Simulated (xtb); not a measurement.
xtb input:

```bash
xtb mol.xyz --gfn 1 --sp --chrg 0 --uhf 0
```
mol.xyz:
```
2

Cs    -0.00000000    -0.00000000    -1.65715595
I      0.00000000     0.00000000     1.71969014
```

Question: Which total energy does the run end on?

Answer: -4.24873 Eh (GFN1-xTB).
